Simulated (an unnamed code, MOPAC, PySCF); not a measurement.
Members of the series GeXY, Y = amino; each row names its spin state. Isolated molecules, 0 K electronic values unless said otherwise. One relaxed conformer stands for each flexible species; it need not be the lowest. Strings in code marks are SMILES.

Quantity: adiabatic spin-state energy, in kcal/mol. Semi-empirical values (MOPAC) are differences of heats of formation.

Level 1: BLYP/cc-pVTZ // PBE0-D3(BJ)/def2-TZVP (unnamed code)
Level 2: PBE-D3(BJ)/def2-TZVP // PBE0-D3(BJ)/def2-TZVP (PySCF)
Level 3: r2SCAN/cc-pVTZ // PBE0-D3(BJ)/def2-TZVP (unnamed code)
Level 4: PM3 // PBE0-D3(BJ)/def2-TZVP (MOPAC)

```
species                                                 level 2  level 3  level 4
------------------------------------------------------  -------  -------  -------
`[NH2][Ge][CH]=O`: multiplicity 3 minus multiplicity 1     25.3     24.1    -5.26
`[NH2][Ge][SiH3]`: multiplicity 3 minus multiplicity 1     32.7     28.8    -3.61
`N#[C][Ge][NH2]`: multiplicity 3 minus multiplicity 1      49.5     45.9     5.43
`[NH2][GeH]`: multiplicity 3 minus multiplicity 1          42.1     38.1    -4.67
`[NH2][Ge][NH2]`: multiplicity 3 minus multiplicity 1      55.6     52.8     11.2
```

Problem. What does level 1 give for each?

Solution. 
- `[NH2][Ge][CH]=O`: multiplicity 3 minus multiplicity 1: 27.8
- `[NH2][Ge][SiH3]`: multiplicity 3 minus multiplicity 1: 35.1
- `N#[C][Ge][NH2]`: multiplicity 3 minus multiplicity 1: 52.6
- `[NH2][GeH]`: multiplicity 3 minus multiplicity 1: 45.1
- `[NH2][Ge][NH2]`: multiplicity 3 minus multiplicity 1: 57.3
